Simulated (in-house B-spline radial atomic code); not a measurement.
**Th VII (Th6+): [Xe] 4f14 5d10 6s2 (6p1/2)2 (6p3/2)2**

All numbers are computed (Dirac-Hartree-Fock, average of the jj configuration; Fermi nucleus of rms radius 5.7848 fm) with a radial B-spline atomic code at the basis-set limit, not measured.

Effective charges: Z_r = [3n² - l(l+1)]/(2<r>) from the radius, Z_e = n√(-2ε) from the energy, and Slater's rules. Values are occupation-weighted means over j. An effective charge above Z reflects the relativistic contraction of the inner shells.

```tsv
shell	electrons	ε (eV)	<r> (bohr)	Z_r	Z_e	Slater
1s	2	-110500	0.0141	106.35	90.12	89.70
2s	2	-20704	0.05845	102.66	78.02	85.85
2p	6	-17633	0.05414	92.36	72.00	85.85
3s	2	-5316.9	0.1519	88.86	59.30	78.75
3p	6	-4433.4	0.1549	80.68	54.15	78.75
3d	10	-3510.8	0.1423	73.78	48.19	68.85
4s	2	-1427.6	0.3313	72.44	40.97	62.25
4p	6	-1130.1	0.3534	65.09	36.45	62.25
4d	10	-782.07	0.3695	56.83	30.33	50.85
4f	14	-424.51	0.3699	48.67	22.34	39.45
5s	2	-375.75	0.7017	53.44	26.28	32.35
5p	6	-280.89	0.7824	46.65	22.72	32.35
5d	10	-164.53	0.924	37.34	17.39	18.85
6s	2	-112.1	1.499	36.01	17.22	12.95
6p	4	-87.142	1.706	31.06	15.18	12.95
```

The least bound orbital is 6p3/2 at -82.39 eV, and it is also the most diffuse (<r> = 1.784 bohr).

For the 1s electron the small component carries 12.1 % of the norm, the zero-frequency Breit interaction raises the level by 473.1 eV, self-energy by 320.4 eV, and vacuum polarisation lowers it by 77.33 eV.

The density falls to 0.001 bohr⁻³ at 3.222 bohr; Σ<r²> = 38.264 bohr² gives, by the non-relativistic formula and without the paramagnetism of open shells, a Langevin diamagnetic susceptibility of -30.3×10⁻⁶ cm³/mol.

Cost: the run behind this took 1.8 s (wall time) on one thread (processor not recorded).
